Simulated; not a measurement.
## Nudged elastic band run: Cl2FGeH

Input file:

```yaml
crystal:
  periodic: [false, false, false]
  atoms:
    - { symbol: Ge, position_ang: [0.274624, 0.0, 0.099256] }
    - { symbol: F, position_ang: [0.282624, 0.0, 1.805956] }
    - { symbol: H, position_ang: [1.698385, 0.0, -0.401868] }
    - { symbol: Cl, position_ang: [-0.785416, 1.740898, -0.509222] }
    - { symbol: Cl, position_ang: [-0.785416, -1.740898, -0.509222] }
basis:
  gaussian: { orbitals: def2-SVP }
hamiltonian:
  xc: hf
neb:
  order_check: false
  images: 5
  f_tol: 0.05
  max_iterations: 60
  final_atoms:
    - { symbol: Ge, position_ang: [0.22906637, -0.38140904, -1.21841944] }
    - { symbol: F, position_ang: [1.38774699, -0.08056505, 1.11209329] }
    - { symbol: H, position_ang: [0.9393782, 0.63597167, 1.44498487] }
    - { symbol: Cl, position_ang: [-0.62284768, 1.56574502, -0.52749621] }
    - { symbol: Cl, position_ang: [-1.24854289, -1.7397426, -0.32626251] }
  initial_path:
    images:
      - { positions_ang: [[0.274624, 0.0, 0.099256], [0.282624, 0.0, 1.805956], [1.698385, 0.0, -0.401868], [-0.785416, 1.740898, -0.509222], [-0.785416, -1.740898, -0.509222]] }
      - { positions_ang: [[0.18313727, 0.0, 0.06609378], [0.54690495, 0.0, 1.71789852], [1.69810603, 0.0, -0.12593525], [-0.87167363, 1.764432, -0.58657852], [-0.87167363, -1.764432, -0.58657852]] }
      - { positions_ang: [[0.09165054, 0.0, 0.03293156], [0.81118591, 0.0, 1.62984103], [1.69782706, 0.0, 0.1499975], [-0.95793126, 1.787966, -0.66393505], [-0.95793126, -1.787966, -0.66393505]] }
      - { positions_ang: [[0.00016382, 0.0, -0.00023066], [1.07546686, 0.0, 1.54178355], [1.69754809, 0.0, 0.42593025], [-1.04418889, 1.8115, -0.74129157], [-1.04418889, -1.8115, -0.74129157]] }
      - { positions_ang: [[0.07646467, -0.12713635, -0.40629358], [1.17956024, -0.02685502, 1.39855346], [1.4448248, 0.21199056, 0.76561512], [-0.90374182, 1.72958167, -0.67002645], [-1.11230689, -1.78758087, -0.60294855]] }
      - { positions_ang: [[0.15276552, -0.25427269, -0.81235651], [1.28365361, -0.05371003, 1.25532337], [1.1921015, 0.42398111, 1.1053], [-0.76329475, 1.64766335, -0.59876133], [-1.18042489, -1.76366174, -0.46460553]] }
      - { positions_ang: [[0.22906637, -0.38140904, -1.21841944], [1.38774699, -0.08056505, 1.11209329], [0.9393782, 0.63597167, 1.44498487], [-0.62284768, 1.56574502, -0.52749621], [-1.24854289, -1.7397426, -0.32626251]] }
```

Run as:

```bash
$ dft run input.yaml --threads 1 --pin off --max-ram 2048MiB --backend cpu --events-out ev --progress --plain --runs-dir out
```

Output, in part (warnings, iteration lines, the closing report on the highest movable image, with atoms numbered from 0):

```
NEB end point (image 0): max|allowed force component| = 8.378e-3 eV/Å (the criterion of neb.relax_end_points is 1.000e-2)
NEB end point (image 6): max|allowed force component| = 4.501e-3 eV/Å (the criterion of neb.relax_end_points is 1.000e-2)
NEB iter   1: max|band force component| = 1.441e2 eV/Å  barrier→ = 19.7083 eV  barrier← = 18.7298 eV  Δτ_max = 0.1944 Å  (254 SCF iters)
NEB iter   2: max|band force component| = 8.684e1 eV/Å  barrier→ = 11.9209 eV  barrier← = 10.9424 eV  Δτ_max = 0.1967 Å  (176 SCF iters)
NEB iter   3: max|band force component| = 4.249e1 eV/Å  barrier→ = 5.1595 eV  barrier← = 4.1810 eV  Δτ_max = 0.1967 Å  (173 SCF iters)
NEB iter   4: max|band force component| = 1.973e1 eV/Å  barrier→ = 3.0404 eV  barrier← = 2.0619 eV  Δτ_max = 0.1922 Å  (177 SCF iters)
NEB iter   5: max|band force component| = 7.386e0 eV/Å  barrier→ = 3.5094 eV  barrier← = 2.5309 eV  Δτ_max = 0.1812 Å  (173 SCF iters)
NEB iter   6: max|band force component| = 5.879e0 eV/Å  barrier→ = 3.7261 eV  barrier← = 2.7476 eV  Δτ_max = 0.0937 Å  (181 SCF iters)
NEB iter   7: max|band force component| = 2.368e0 eV/Å  barrier→ = 3.5918 eV  barrier← = 2.6133 eV  Δτ_max = 0.1894 Å  (177 SCF iters)
NEB iter   8: max|band force component| = 1.588e0 eV/Å  barrier→ = 3.2399 eV  barrier← = 2.2614 eV  Δτ_max = 0.1097 Å  (181 SCF iters)
NEB iter   9: max|band force component| = 9.824e-1 eV/Å  barrier→ = 3.3969 eV  barrier← = 2.4184 eV  Δτ_max = 0.0950 Å  (178 SCF iters)
NEB iter  10: max|band force component| = 8.896e-1 eV/Å  barrier→ = 3.4171 eV  barrier← = 2.4386 eV  Δτ_max = 0.0718 Å  (180 SCF iters)
NEB iter  11: max|band force component| = 2.431e0 eV/Å  barrier→ = 3.3629 eV  barrier← = 2.3844 eV  CI = image 2  Δτ_max = 0.1385 Å  (182 SCF iters)
NEB iter  12: max|band force component| = 2.177e0 eV/Å  barrier→ = 3.4116 eV  barrier← = 2.4331 eV  CI = image 2  Δτ_max = 0.0939 Å  (178 SCF iters)
NEB iter  13: max|band force component| = 3.285e-1 eV/Å  barrier→ = 3.4933 eV  barrier← = 2.5148 eV  CI = image 2  Δτ_max = 0.0307 Å  (176 SCF iters)
NEB iter  14: max|band force component| = 1.323e-1 eV/Å  barrier→ = 3.4863 eV  barrier← = 2.5078 eV  CI = image 2  Δτ_max = 0.0081 Å  (181 SCF iters)
NEB iter  15: max|band force component| = 3.227e-2 eV/Å  barrier→ = 3.4861 eV  barrier← = 2.5076 eV  CI = image 2  Δτ_max = 0.0000 Å  (333 SCF iters)
Total energy: -84185.21441783 eV, -3093.7495670676 hartree
Atom 0 at     0.248204    -0.010156    -0.365638 Å, force    -0.033840    -0.021821    -0.022492 eV/Å
Atom 1 at     0.866298     0.028921     1.497231 Å, force    -0.003600     0.005829     0.019912 eV/Å
Atom 2 at     1.644471    -0.004197     0.463307 Å, force     0.022087     0.005195    -0.000109 eV/Å
Atom 3 at    -1.025513     1.696717    -0.602812 Å, force     0.006700    -0.006456     0.005297 eV/Å
Atom 4 at    -1.048659    -1.711285    -0.507188 Å, force     0.008654     0.017253    -0.002608 eV/Å
Dipole moment:     0.330845    -0.008182    -0.358906 e Å
```

The run converged. Neighbouring images differ by up to 2.5 eV, so the band resolves the path poorly. A vibrational analysis at the climbing image gives one clearly imaginary mode, 1932i cm⁻¹: a first-order saddle point. The orbitals stay closed-shell, which can raise the energy where a bond breaks towards radicals; this wasn't checked here.

Final band (atoms are numbered from 1 in the order of the input):

```csv
image,path coordinate (Å),energy (kcal/mol),Ge1–F2 (Å),Ge1–H3 (Å),F2–H3 (Å)
0,0.00,0.0,1.71,1.51,2.62
1,0.64,22.6,1.74,1.50,1.99
2,1.27,80.4,1.96,1.62,1.29
3,1.98,32.0,2.43,2.37,0.91
4,2.68,25.4,2.67,3.22,0.90
5,3.39,24.0,2.70,3.32,0.90
6,4.09,22.6,2.62,2.94,0.91
```

Time of the run: 4 min on 1 thread of Arm Neoverse N1, with other jobs on the host, peak memory 0.18 GiB.
